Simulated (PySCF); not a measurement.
**Telling isomers of C4H13NSi3 apart by NMR**

[PySCF 2.14.0 with density-fitted response routines: GFN2-xTB structure; shielding tensors at PBE0/pcSseg-1 (GIAO); one computed conformer; fast rotation and ring inversion assumed for equivalent nuclei; isolated molecule; no relativistic terms]

References, each an isolated molecule treated in the same way: ¹H (σ = 31.72 ppm), ¹³C (σ = 186.93 ppm) against TMS. Where no couplings were computed, multiplicities follow the n + 1 count of equivalent neighbours, and m marks all less simple cases (inequivalent or close neighbours, rings, F or P nearby). Shifts are as computed. Against solution values, carbons near 30 ppm lie about +3 ppm off and those near 130 ppm about +5 ppm. Of 1211 compounds with measured shifts, 218 miss one by over three times the rms of a fit or turn the order of signals round; such compounds aren't used in these exercises. OH and NH positions are gas-phase values without hydrogen bonding to other molecules.

(1) Tabulate the signals of `C=C[C@@H]1C[Si@H]1N([SiH3])[SiH3]`, `NCC1=C[SiH2]C1([SiH3])[SiH3]` and their relative energies.

(2) What is the quickest way to tell C=C[C@@H]1C[Si@H]1N([SiH3])[SiH3] from NCC1=C[SiH2]C1([SiH3])[SiH3]?

Answers

(1) 
```json
{"SMILES": "C=C[C@@H]1C[Si@H]1N([SiH3])[SiH3]", "carbon types": "2×CH 2×CH2", "δC": "149.6, 109.7, 20.8, 13.2", "δH": "6.98 (m, 1H), 4.87 (m, 1H), 4.79 (s, 6H), 4.47 (m, 1H), 4.15 (m, 1H), 2.08 (m, 1H), 1.36 (m, 1H), 0.88 (m, 1H)", "E rel. (kcal/mol)": "0.0"}
{"SMILES": "NCC1=C[SiH2]C1([SiH3])[SiH3]", "carbon types": "2×C 1×CH 1×CH2", "δC": "187.5, 123.9, 50.3, 11.5", "δH": "5.58 (t, 1H), 4.87 (m, 2H), 4.16 (s, 6H), 3.36 (s, 2H), 0.87 (br s, 2H)", "E rel. (kcal/mol)": "25.0"}
```

Energies are electronic energies at PBE0/pcSseg-1 on these geometries, without zero-point or thermal terms, each for the one conformer computed, which needn't be the lowest.

(2) Both give the same number of carbon signals, but DEPT or the intensities differ. The first has a three-membered-ring carbon (CH) at 20.8 ppm, the second a fully substituted alkene carbon (C) at 187.5 ppm. Their most deshielded carbons lie at 149.6 and 187.5 ppm. In the proton spectra the most deshielded non-exchanging signals are 6.98 (m, 1H) and 5.58 (t, 1H).

Run times: of two timed runs behind this (PBE0/pcSseg-1 NMR shielding; inputs of 21 atoms), the shorter took 51 s of wall time and the longer 61 s, on one thread of Arm Neoverse V1 (where recorded). Some hosts were shared with other jobs.
